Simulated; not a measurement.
PBE against CCSD(T) for [H3OSi]+, multiplicity 1. Each level is taken at its own relaxed geometries (where no basis is named, def2-TZVP; correlated levels with the program's default frozen cores; DFT functionals carry a dispersion term only where D3 is named; B3LYP without a tag has the VWN-RPA local term).

The structure compared is the lowest at CCSD(T) among those that both levels reach and that pass the checks made (modes over 15 cm⁻¹, clear bonding, no singlet with degenerate open orbitals and, where defined, T1 under 0.022 for singlets or 0.03 for open shells and <S²> within 0.1 of the pure value). Its geometry at PBE:

```xyz
5

O      0.9666    -0.5318    -0.1224
Si    -0.4992     0.0510     0.0367
H      1.8077    -0.0333    -0.1151
H     -0.7302     1.5040     0.2229
H     -1.5449    -0.9897    -0.0222
```
Charge +1, spin multiplicity 1.

```
quantity                               BLYP/6-31G*  B3LYP/6-31G*    PBE    MP2  CCSD(T)
-------------------------------------  -----------  ------------  -----  -----  -------
mean O–H bond (Å)                            0.986         0.975  0.978  0.971        …
mean O–Si bond (Å)                           1.605         1.587  1.585  1.572        …
mean Si–H bond (Å)                           1.480         1.469  1.480  1.458        …
highest mode (cm⁻¹)                           3587          3732   3671   3778        …
harmonic zero-point energy (kcal/mol)        18.28         18.88  18.20  19.10        …
```

Estimate the withheld CCSD(T) values from the levels shown.


- mean O–H bond (Å), CCSD(T): 0.970
- mean O–Si bond (Å), CCSD(T): 1.572
- mean Si–H bond (Å), CCSD(T): 1.463
- highest mode (cm⁻¹), CCSD(T): 3789
- harmonic zero-point energy (kcal/mol), CCSD(T): 18.93

PBE − CCSD(T): mean O–H bond (Å) +0.008; mean O–Si bond (Å) +0.014; mean Si–H bond (Å) +0.017; highest mode (cm⁻¹) -118; harmonic zero-point energy (kcal/mol) -0.73.

The ab initio and DFT runs are restricted. CCSD(T) started from a stationary point reached with frozen-core MP2/def2-TZVP. Only some starts were tried; other isomers or loose complexes may lie lower. Modes are matched by rank, not by symmetry. 

CCSD(T) is a level with limits of its own, so these are differences from it and not errors. Differences are taken before rounding.
Bonds are judged by distance (1.2 times the sum of covalent radii, 1.32 for bridging hydrogen, 1.5 where pieces are held stiffly; atoms across a flat four-ring of two O, N, S or halogen bridges, and doubly bridged s-block atoms, are not joined).
